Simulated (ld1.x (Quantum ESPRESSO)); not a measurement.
## Building the TM potential for Cf (PBE, scalar-relativistic).

ld1.x (Quantum ESPRESSO) 7.5 was run on this input:

```
&input
   title='Cf', zed=98., rel=1, dft='PBE', iswitch=3,
   config='[Rn] 5f10 6d0 7s2 7p0',
   nld=4, rlderiv=4.20, eminld=-4.0, emaxld=5.0, deld=0.02
 /
 &inputp
   pseudotype=2, tm=.true., lloc=-1, rcloc=1.60,
   nlcc=.false.,
   file_pseudopw='Cf.UPF', file_wfcaegen='ae.wfc', file_wfcncgen='nc.wfc', file_beta='beta', file_chi='chi'
 /
4
7S  1  0   2.00   0.00  3.45  3.45  0.0
6P  2  1   6.00   0.00  1.45  1.45  0.0
6D  3  2   0.00   0.00  3.85  3.85  0.0
5F  4  3  10.00   0.00  1.00  1.00  0.0
 &test
   configts(1)='5f10 6p6 6d0 7s2 7p0'
 /
```

Command:

```bash
ld1.x < Cf.in > Cf.out
```

Resulting log (shortened: banner, matrices, multipoles, cross overlaps and the repeated all-electron block are left out):

```
Program LD1 v.7.5
     --------------------------- All-electron run ----------------------------

     Cf
     scalar relativistic calculation

     atomic number is 98.00
     dft =PBE   lsd =0 sic =0 latt =0  beta=0.20 tr2=1.0E-14
     Exchange-correlation= PBE
                           (   1   4   3   4   0   0   0)
     mesh =1297 r(mesh) = 100.99111 a.u. xmin = -7.00 dx = 0.01250
     1 Ry =  13.60569312 eV, c = 137.03599908

     n l     nl                  e(Ry)          e(Ha)          e(eV)
     1 0     1S 1( 2.00)     -9983.7751     -4991.8875   -135836.1797
     2 0     2S 1( 2.00)     -1913.2494      -956.6247    -26031.0837
     2 1     2P 1( 6.00)     -1548.3192      -774.1596    -21065.9566
     3 0     3S 1( 2.00)      -492.6083      -246.3042     -6702.2776
     3 1     3P 1( 6.00)      -392.9127      -196.4563     -5345.8495
     4 0     4S 1( 2.00)      -129.9930       -64.9965     -1768.6454
     4 1     4P 1( 6.00)       -97.5570       -48.7785     -1327.3308
     3 2     3D 1(10.00)      -315.4545      -157.7273     -4291.9776
     5 0     5S 1( 2.00)       -29.5817       -14.7909      -402.4798
     5 1     5P 1( 6.00)       -19.2710        -9.6355      -262.1952
     4 2     4D 1(10.00)       -68.0646       -34.0323      -926.0661
     6 0     6S 1( 2.00)        -4.1377        -2.0688       -56.2961
     5 2     5D 1(10.00)        -9.2930        -4.6465      -126.4372
     4 3     4F 1(14.00)       -37.8599       -18.9299      -515.1096
     6 1     6P 1( 6.00)        -1.7742        -0.8871       -24.1397
     5 3     5F 1(10.00)        -0.2987        -0.1494        -4.0646
     6 2     6D 1( 0.00)        -0.0558        -0.0279        -0.7596
     7 0     7S 1( 2.00)        -0.2919        -0.1460        -3.9718
     7 1     7P 1( 0.00)        -0.0640        -0.0320        -0.8711

     final scf error:  7.7E-15 reached in  29 iterations

     Etot =  -65891.492463 Ry,  -32945.746231 Ha, -896499.425866 eV

     Ekin =   80038.556483 Ry,   40019.278241 Ha, 1088980.037511 eV
     Encl = -169161.545875 Ry,  -84580.772937 Ha,-2301560.081382 eV
     Eh   =   24292.088846 Ry,   12146.044423 Ha,  330510.706152 eV
     Exc  =   -1060.591917 Ry,    -530.295958 Ha,  -14430.088148 eV

     normalization and overlap integrals

     s(1S/1S) =  1.000000  <r> =   0.0124  <r2> =    0.0002  r(max) =   0.0072
     s(2S/2S) =  1.000000  <r> =   0.0519  <r2> =    0.0032  r(max) =   0.0435
     s(2P/2P) =  1.000000  <r> =   0.0494  <r2> =    0.0030  r(max) =   0.0379
     s(3S/3S) =  1.000000  <r> =   0.1341  <r2> =    0.0206  r(max) =   0.1243
     s(3P/3P) =  1.000000  <r> =   0.1401  <r2> =    0.0228  r(max) =   0.1291
     s(4S/4S) =  1.000000  <r> =   0.2886  <r2> =    0.0939  r(max) =   0.2767
     s(4P/4P) =  1.000000  <r> =   0.3140  <r2> =    0.1119  r(max) =   0.2982
     s(3D/3D) =  1.000000  <r> =   0.1278  <r2> =    0.0191  r(max) =   0.1057
     s(5S/5S) =  1.000000  <r> =   0.5887  <r2> =    0.3873  r(max) =   0.5641
     s(5P/5P) =  1.000000  <r> =   0.6671  <r2> =    0.4993  r(max) =   0.6313
     s(4D/4D) =  1.000000  <r> =   0.3247  <r2> =    0.1211  r(max) =   0.3020
     s(6S/6S) =  1.000000  <r> =   1.3011  <r2> =    1.8937  r(max) =   1.1794
     s(5D/5D) =  1.000000  <r> =   0.7732  <r2> =    0.6788  r(max) =   0.7065
     s(4F/4F) =  1.000000  <r> =   0.3156  <r2> =    0.1159  r(max) =   0.2567
     s(6P/6P) =  1.000000  <r> =   1.6599  <r2> =    3.1175  r(max) =   1.4406
     s(5F/5F) =  1.000000  <r> =   1.2030  <r2> =    1.8385  r(max) =   0.8737
     s(6D/6D) =  1.000000  <r> =   4.0011  <r2> =   20.7498  r(max) =   2.4352
     s(7S/7S) =  1.000000  <r> =   3.9391  <r2> =   17.6986  r(max) =   3.2872
     s(7P/7P) =  1.000000  <r> =   6.4068  <r2> =   47.6895  r(max) =   5.0913

     ------------------------ End of All-electron run ------------------------

     --------------------- Generating NC pseudopotential ---------------------

      Generating local potential from pseudized AE potential:
      Matching radius rcloc =   1.6000

      Local pseudo, rcloc= 1.592 Estimated cut-off energy=     9.99 Ry

      Wfc   7S  rcut= 3.456  Using Troullier-Martins method

      Wfc   6P  rcut= 1.441  Using Troullier-Martins method

      Wfc   6D  rcut= 3.819  Using Troullier-Martins method

      Wfc   5F  rcut= 0.990  Using Troullier-Martins method

     ------------------- End of pseudopotential generation -------------------

     Computing logarithmic derivative in   4.19462

       Warning: n=3, l=1 expected 1 nodes, found 0
       Setting wfc to zero for this iteration
       (This warning will only be printed once per wavefunction)

     Computing logarithmic derivative in   4.19462
     Computing the partial wave expansion
     R is outside the sphere for l=    0 j= 0.00
     R is outside the sphere for l=    1 j= 0.00
     R is outside the sphere for l=    2 j= 0.00
     R is outside the sphere for l=    3 j= 0.00

     ---------------------- Testing the pseudopotential ----------------------

     Cf
     scalar relativistic calculation

     atomic number is 98.00   valence charge is 18.00
     dft =PBE   lsd =0 sic =0 latt =0  beta=0.20 tr2=1.0E-14
     mesh =1297 r(mesh) = 100.99111 xmin = -7.00 dx = 0.01250

     n l     nl             e AE (Ry)        e PS (Ry)    De AE-PS (Ry)
     4 3     5F   1(10.00)       -0.29874       -0.29847       -0.00027
     2 1     6P   1( 6.00)       -1.77423       -1.77425        0.00001
     3 2     6D   1( 0.00)       -0.05583       -0.05583       -0.00000
     1 0     7S   1( 2.00)       -0.29192       -0.29192        0.00000
     3 1     7P   1( 0.00)       -0.06403       -0.06403        0.00000

     eps = 5.2E-15  iter = 39

     Etot =  -65891.492463 Ry,  -32945.746231 Ha, -896499.425866 eV
     Etotps =  -195.089826 Ry,     -97.544913 Ha,   -2654.332303 eV

     Ekin =     179.476787 Ry,      89.738393 Ha,    2441.906086 eV
     Encl =    -490.667310 Ry,    -245.333655 Ha,   -6675.868845 eV
     Ehrt =     187.325102 Ry,      93.662551 Ha,    2548.687845 eV
     Ecxc =     -21.330147 Ry,     -10.665074 Ha,    -290.211436 eV
     Epseu=     -49.894257 Ry,     -24.947129 Ha,    -678.845952 eV

     ---------------------- End of pseudopotential test ----------------------
```

Note: ghost state, extra bound levels that the all-electron valence spectrum of the same l lacks: s at -170.1 eV. A true bound ghost makes a file unfit for plane-wave use.

Generation and configuration tests took about 3.2 s on one core of a shared server CPU.

Transferability test of the new file with ld1.x, input:

```
&input
   title='Cf', zed=98., rel=1, dft='PBE', iswitch=2,
   config='[Rn] 5f10 6d0 7s2 7p0'
 /
 &test
   file_pseudo='Cf.UPF', nconf=8,
   configts(1)='5f10 6p6 6d0 7s2 7p0',
   configts(2)='5f10 6p6 6d0 7s1 7p0',
   configts(3)='5f10 6p6 6d0 7s0 7p0',
   configts(4)='5f9 6p6 6d0 7s0 7p0',
   configts(5)='5f10 6p6 6d0 7s1 7p1',
   configts(6)='5f9 6p6 6d0 7s2 7p0',
   configts(7)='5f8 6p6 6d0 7s0 7p0',
   configts(8)='5f9 6p6 6d1 7s1 7p0'
 /
```

```bash
ld1.x < Cf.test.in > Cf.test.out
```

Pseudopotential blocks of its output, shortened (energy terms left out; the distinct warnings before each block abridged to one line each):

```
     Warning: n=3, l=1 expected 1 nodes, found 0
     ---------------------- Testing the pseudopotential ----------------------

     n l     nl             e AE (Ry)        e PS (Ry)    De AE-PS (Ry)
     4 3     5F   1(10.00)       -0.29874       -0.29847       -0.00027
     2 1     6P   1( 6.00)       -1.77423       -1.77425        0.00001
     3 2     6D   1( 0.00)       -0.05583       -0.05583       -0.00000
     1 0     7S   1( 2.00)       -0.29192       -0.29192        0.00000
     3 1     7P   1( 0.00)       -0.06403       -0.06403        0.00000

     eps = 9.0E-15  iter = 34

     Etot =  -65891.492463 Ry,  -32945.746231 Ha, -896499.425865 eV
     Etotps =  -195.089826 Ry,     -97.544913 Ha,   -2654.332303 eV

     ---------------------- End of pseudopotential test ----------------------

          BEWARE! Errors in PS-KS equations
     Warning: n=1, l=0 expected 0 nodes, found 1
     Warning: n=3, l=2 expected 0 nodes, found 1
     ---------------------- Testing the pseudopotential ----------------------

     n l     nl             e AE (Ry)        e PS (Ry)    De AE-PS (Ry)
     4 3     5F   1(10.00)       -0.78550       -1.33645        0.55095  !
     2 1     6P   1( 6.00)       -2.26369       -2.82256        0.55887  !
     3 2     6D   1( 0.00)       -0.47340       -0.47340        0.00000
     1 0     7S   1( 1.00)       -0.68737       -0.75049        0.06312  !
     3 1     7P   1( 0.00)       -0.37630       -0.37630        0.00000

     eps = 5.3E-15  iter = 29

     Etot =  -65891.007901 Ry,  -32945.503950 Ha, -896492.833064 eV
     Etotps =  -194.448039 Ry,     -97.224019 Ha,   -2645.600344 eV
     dEtot_ae =       0.484562 Ry
     dEtot_ps =       0.641787 Ry,   Delta E=      -0.157225 Ry

     ---------------------- End of pseudopotential test ----------------------

          ---------------------- Testing the pseudopotential ----------------------

     n l     nl             e AE (Ry)        e PS (Ry)    De AE-PS (Ry)
     4 3     5F   1(10.00)       -1.34745       -1.33645       -0.01099  !
     2 1     6P   1( 6.00)       -2.82602       -2.82256       -0.00346
     3 2     6D   1( 0.00)       -0.96384       -0.96248       -0.00135
     1 0     7S   1( 0.00)       -1.13041       -1.31861        0.18820  !
     3 1     7P   1( 0.00)       -0.72983       -0.72983        0.00000

     eps = 2.0E-17  iter =  9

     Etot =  -65890.101705 Ry,  -32945.050853 Ha, -896480.503644 eV
     Etotps =  -193.697551 Ry,     -96.848775 Ha,   -2635.389436 eV
     dEtot_ae =       1.390758 Ry
     dEtot_ps =       1.392275 Ry,   Delta E=      -0.001517 Ry

     ---------------------- End of pseudopotential test ----------------------

          ---------------------- Testing the pseudopotential ----------------------

     n l     nl             e AE (Ry)        e PS (Ry)    De AE-PS (Ry)
     4 3     5F   1( 9.00)       -2.41482       -2.40941       -0.00541  !
     2 1     6P   1( 6.00)       -3.77918       -3.77301       -0.00618  !
     3 2     6D   1( 0.00)       -1.71671       -1.70619       -0.01052  !
     1 0     7S   1( 0.00)       -1.75921       -1.75921        0.00000
     3 1     7P   1( 0.00)       -1.24157       -0.37247       -0.86910  !

     eps = 6.2E-15  iter = 15

     Etot =  -65888.227960 Ry,  -32944.113980 Ha, -896455.010036 eV
     Etotps =  -191.835924 Ry,     -95.917962 Ha,   -2610.060706 eV
     dEtot_ae =       3.264503 Ry
     dEtot_ps =       3.253902 Ry,   Delta E=       0.010601 Ry

     ---------------------- End of pseudopotential test ----------------------

          BEWARE! Errors in PS-KS equations
     Warning: n=2, l=1 expected 0 nodes, found 1
     ---------------------- Testing the pseudopotential ----------------------

     n l     nl             e AE (Ry)        e PS (Ry)    De AE-PS (Ry)
     4 3     5F   1(10.00)       -0.43161       -1.33645        0.90484  !
     2 1     6P   1( 6.00)       -1.90918       -2.82256        0.91339  !
     3 2     6D   1( 0.00)       -0.14735       -0.14735        0.00000
     1 0     7S   1( 1.00)       -0.37255       -0.39904        0.02649  !
     3 1     7P   1( 1.00)       -0.12167       -0.12167        0.00000

     eps = 7.2E-15  iter = 29

     Etot =  -65891.253201 Ry,  -32945.626601 Ha, -896496.170547 eV
     Etotps =  -194.218257 Ry,     -97.109129 Ha,   -2642.474008 eV
     dEtot_ae =       0.239262 Ry
     dEtot_ps =       0.871569 Ry,   Delta E=      -0.632307 Ry

     ---------------------- End of pseudopotential test ----------------------

          BEWARE! Errors in PS-KS equations
     Warning: n=4, l=3 expected 0 nodes, found 1
     ---------------------- Testing the pseudopotential ----------------------

     n l     nl             e AE (Ry)        e PS (Ry)    De AE-PS (Ry)
     4 3     5F   1( 9.00)       -1.19258       -2.40941        1.21684  !
     2 1     6P   1( 6.00)       -2.56854       -3.77301        1.20447  !
     3 2     6D   1( 0.00)       -0.62831       -0.62831        0.00000
     1 0     7S   1( 2.00)       -0.79279       -0.79279        0.00000
     3 1     7P   1( 0.00)       -0.43317       -0.12995       -0.30322  !

     eps = 6.9E-15  iter = 24

     Etot =  -65890.758847 Ry,  -32945.379423 Ha, -896489.444512 eV
     Etotps =  -193.421491 Ry,     -96.710745 Ha,   -2631.633448 eV
     dEtot_ae =       0.733616 Ry
     dEtot_ps =       1.668335 Ry,   Delta E=      -0.934719 Ry

     ---------------------- End of pseudopotential test ----------------------

          ---------------------- Testing the pseudopotential ----------------------

     n l     nl             e AE (Ry)        e PS (Ry)    De AE-PS (Ry)
     4 3     5F   1( 8.00)       -3.59630       -3.60135        0.00505  !
     2 1     6P   1( 6.00)       -4.81200       -4.80567       -0.00633  !
     3 2     6D   1( 0.00)       -2.55929       -2.53754       -0.02175  !
     1 0     7S   1( 0.00)       -2.45293       -2.45293        0.00000
     3 1     7P   1( 0.00)       -1.82535       -0.54761       -1.27775  !

     eps = 1.2E-15  iter = 10

     Etot =  -65885.227266 Ry,  -32942.613633 Ha, -896414.183520 eV
     Etotps =  -188.839261 Ry,     -94.419631 Ha,   -2569.289037 eV
     dEtot_ae =       6.265197 Ry
     dEtot_ps =       6.250565 Ry,   Delta E=       0.014632 Ry

     ---------------------- End of pseudopotential test ----------------------

          BEWARE! Errors in PS-KS equations
     ---------------------- Testing the pseudopotential ----------------------

     n l     nl             e AE (Ry)        e PS (Ry)    De AE-PS (Ry)
     4 3     5F   1( 9.00)       -1.09371       -2.40941        1.31570  !
     2 1     6P   1( 6.00)       -2.47507       -3.77301        1.29794  !
     3 2     6D   1( 1.00)       -0.56766       -0.67190        0.10425  !
     1 0     7S   1( 1.00)       -0.74829       -0.74829        0.00000
     3 1     7P   1( 0.00)       -0.40721       -0.12216       -0.28505  !

     eps = 6.3E-15  iter = 43

     Etot =  -65890.586376 Ry,  -32945.293188 Ha, -896487.097920 eV
     Etotps =  -193.256109 Ry,     -96.628055 Ha,   -2629.383320 eV
     dEtot_ae =       0.906087 Ry
     dEtot_ps =       1.833716 Ry,   Delta E=      -0.927629 Ry

     ---------------------- End of pseudopotential test ----------------------
```
